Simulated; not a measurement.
Species: Tm42+. Configuration: [Ar] 3d9 (the NIST ground configuration). Method: non-relativistic Kohn-Sham, LDA (Slater exchange, Perdew-Wang correlation), spin-unpolarised, spherical densities, point nucleus; relativity is left out, which matters for an element this heavy; computed with a radial shooting solver on a logarithmic mesh with Libxc functionals.

Normalised radial functions P(r) = r R(r), r in bohr:

r,3d
0.002183,0.0001
0.002442,0.0002
0.002731,0.0003
0.003055,0.0004
0.003389,0.0005
0.003791,0.0007
0.00424,0.0010
0.004743,0.0014
0.005263,0.0019
0.005886,0.0027
0.006584,0.0037
0.007364,0.0051
0.008171,0.0068
0.00914,0.0093
0.01022,0.0127
0.01143,0.0173
0.01269,0.0229
0.01419,0.0310
0.01587,0.0418
0.01775,0.0562
0.0197,0.0735
0.02204,0.0977
0.02465,0.1291
0.02757,0.1696
0.03059,0.2170
0.03421,0.2808
0.03827,0.3603
0.0428,0.4578
0.0475,0.5664
0.05312,0.7045
0.05942,0.8649
0.06646,1.0470
0.07375,1.2329
0.08249,1.4460
0.09226,1.6645
0.1032,1.8767
0.1145,2.0558
0.1281,2.2140
0.1433,2.3203
0.1602,2.3598
0.1778,2.3277
0.1989,2.2152
0.2224,2.0261
0.2488,1.7737
0.2761,1.5009
0.3088,1.1904
0.3454,0.8890
0.3863,0.6207
0.4286,0.4157
0.4794,0.2489
0.5363,0.1357
0.5998,0.0666
0.6656,0.0309
0.7444,0.0119

3d: eigenvalue -3373.5 eV, 0 radial nodes, <r> = 0.193 bohr, 90 % of the charge inside 0.297 bohr.

Time and hardware: the calculation behind this took 0.07 s of wall time on one thread (processor not recorded).
